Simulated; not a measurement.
Consider the ligand exchange at a Ge–C bond: `C[C](=O)[GeH2][F]` + `[CH3][Zn][TeH]` → `[CH3][Zn][Te][GeH2][F]` + acetaldehyde.

Computed with an electronic-structure code on PBE0-D4/def2-TZVP structures; ΔE is electronic, products minus reactants. CBS: MP2 limit from def2 TZ/QZ plus the TZ coupled-cluster correction, frozen cores. This one scheme is used for every species. Functionals use def2-TZVPP. def2 core potentials past Kr. For Ge, Te outer-core shells are correlated without core-valence functions, which leaves a few kJ/mol of doubt a bond. Scalar relativity is left out up to krypton. Each species was taken in one conformer, which may not be the lowest.

```json
{"level": "revPBE", "ΔE (kcal/mol)": "-22.4"}
{"level": "BLYP", "ΔE (kcal/mol)": "-21.3"}
```

(1) What does CCSD(T)/CBS give? (Estimate.)

Largest T1 diagnostic among the species: 0.014.

Answers

(1) The calculation gave: -25.9 kcal/mol. The listed levels differ from it by 3.5, 4.6 kcal/mol.

From PBE to PBE0 (25 % exact exchange), in def2-TZVPP and without D4, ΔE moves by −2.0 kcal/mol. The D4 term adds −1.0 kcal/mol with B3LYP and −0.5 kcal/mol with PBE0; it sums over pairs of atoms, weighted by their polarisabilities, and B3LYP, whose exchange is more repulsive, gets the larger term. At CCSD(T), def2-SVP lies −1.9 kcal/mol from the extrapolated value and def2-TZVPP +1.3 kcal/mol.

B3LYP here is the variant with VWN-RPA as its local correlation; programs differ in this.

CCSD(T)/CBS has its own doubt, a few kJ/mol and more with outer-core shells, so smaller differences from it don't rank the levels.

Wall-clock times of runs on species here (7 to 10 atoms): PBE0-D4/def2-TZVPP single point (4 runs), 0.75 to 3.2 s each on 2 to 4 threads, plus one NVIDIA H100 GPU for one of the runs; CCSD(T)/def2-TZVPP single point (2 runs), 8.5 s to 4 min each on 4 threads. They ran on various AMD EPYC and Arm Neoverse processors. The hosts and some GPUs were shared, so the times are rough. The program was a development build.
